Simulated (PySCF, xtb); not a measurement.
2-ethenoxypropane (C5H10O), SMILES C=COC(C)C. The values are those of a single conformer.

Harmonic wavenumbers (cm⁻¹) from GFN2-xTB run with xtb 6.7.1 at its own minimum, in rising order: 76, 105, 169, 189, 232, 327, 406, 478, 497, 665, 816, 854, 926, 940, 970, 1001, 1010, 1139, 1156, 1168, 1202, 1303, 1314, 1334, 1381, 1394, 1407, 1473, 1485, 1487, 1498, 1704, 2837, 2992, 3034, 3044, 3046, 3051, 3052, 3054, 3136, 3172.

Problem. What does PBE-D3(BJ)/def2-SVP (PySCF) give at its own minimum? (An estimate is asked for; the answer gives what the named calculation found.)

Solution. 74, 107, 202, 219, 265, 330, 419, 477, 496, 681, 786, 803, 884, 896, 916, 943, 999, 1117, 1129, 1148, 1210, 1282, 1302, 1315, 1343, 1349, 1363, 1401, 1408, 1415, 1432, 1676, 2911, 2974, 2982, 3034, 3070, 3070, 3076, 3084, 3103, 3210. Paired by order, the mean absolute difference is 31 cm⁻¹ and the zero-point energies are 86.5 and 85.6 kcal/mol.
